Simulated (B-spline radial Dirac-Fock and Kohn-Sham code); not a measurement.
## Compton profile of At⁺

System: At⁺ in the configuration [Xe] 4f14 5d10 6s2 6p4, inside a Watson sphere of charge -1 and radius 3 Å (a model of the Madelung potential; inside it an electron's potential energy is raised by 4.8 eV).

Input file task.json (cfg lists n, l and occupation; rrms is the nuclear radius in fm):

```json
{"items": [{
  "Z": 85,
  "q": 1,
  "cfg": [[1, 0, 2], [2, 0, 2], [2, 1, 6], [3, 0, 2], [3, 1, 6], [3, 2, 10], [4, 0, 2], [4, 1, 6], [4, 2, 10], [4, 3, 14], [5, 0, 2], [5, 1, 6], [5, 2, 10], [6, 0, 2], [6, 1, 4]],
  "A": 210,
  "rrms": 5.5391,
  "watson": [-1, 3.0],
  "do": ["scatter"],
  "s": [0.0, 0.09, 0.11, 0.13, 0.15, 0.18, 0.21, 0.24, 0.29, 0.34, 0.4, 0.47, 0.55, 0.65, 0.77, 0.9, 1.06, 1.25, 1.48, 1.74, 2.05, 2.41, 2.84],
  "pz": [0, 0.1, 0.2, 0.3, 0.4, 0.5, 0.6, 0.8, 1.0, 1.2, 1.4, 1.6, 1.8, 2.0, 2.5, 3.0, 4.0, 5.0, 7.0, 10.0, 15.0, 20.0, 30.0, 40.0, 60.0, 100.0],
  "hv_scatter": [8047.8, 10000, 17479.3, 20000, 50000, 200000, 500000, 1000000]
}]}
```

Command: `python xray_run.py task.json out`

The computed values come from a B-spline atomic structure program: the impulse approximation on Dirac-Fock orbitals of the configuration average with a finite nucleus. pz is in atomic units of momentum; subshell profiles are per electron, for a selection of subshells; open shells are spread over both j values by their weights.

```
 pz   J total   J 4s1/2   J 4p3/2   J 6s1/2   J 6p3/2
0.4     9.919     0.130    0.0904     0.497     0.554
0.5     9.425     0.129    0.0904     0.385     0.486
0.6     8.888     0.128    0.0903     0.285     0.403
0.8     7.875     0.124    0.0903     0.142     0.238
  1     7.111     0.120    0.0901    0.0733     0.118
1.2     6.588     0.115    0.0898    0.0518    0.0537
1.4     6.200     0.110    0.0893    0.0488    0.0274
1.6     5.853     0.104    0.0886    0.0482    0.0198
1.8     5.504    0.0977    0.0876    0.0446    0.0187
  2     5.145    0.0910    0.0864    0.0379    0.0186
2.5     4.283    0.0742    0.0819    0.0188    0.0144
  3     3.605    0.0582    0.0753   0.00796   0.00801
  4     2.834    0.0331    0.0577   0.00432   0.00193
  5     2.406    0.0194    0.0386   0.00367   0.00135
  7     1.684    0.0134    0.0133  0.000909  0.000827
 10    0.9625    0.0107   0.00620  0.000454  0.000149
 15    0.4748   0.00224   0.00402  0.000116  9.89e-05
 20    0.2686   0.00130   0.00108  4.22e-05  2.84e-05
 30    0.1058  0.000608  0.000401  2.19e-05  8.12e-06
 40   0.04999  0.000116  0.000289  4.13e-06  6.06e-06
 60   0.01617  4.03e-05  6.72e-05  1.30e-06  1.43e-06
100  0.003602  1.82e-05  4.13e-06    < 1e-6    < 1e-6
```

Question: What is the peak value J(0), and which subshell contributes most to it?

Answer: J(0) = 10.82. The 6p3/2 subshell gives the largest part, 15 %.

Mean momentum ⟨p⟩ by subshell (a.u.): 1s1/2 96.3, 2s1/2 34.3, 2p1/2 44.8, 2p3/2 37.7, 3s1/2 17.2, 3p1/2 20.5, 3p3/2 18.3, 3d3/2 22.1, 3d5/2 21.4, 4s1/2 9.05, 4p1/2 10.2, 4p3/2 9.28, 4d3/2 10.4, 4d5/2 10.1, 4f5/2 10.7, 4f7/2 10.6, 5s1/2 4.16, 5p1/2 4.43, 5p3/2 4.01, 5d3/2 3.87, 5d5/2 3.73, 6s1/2 1.49, 6p1/2 1.46, 6p3/2 1.28.
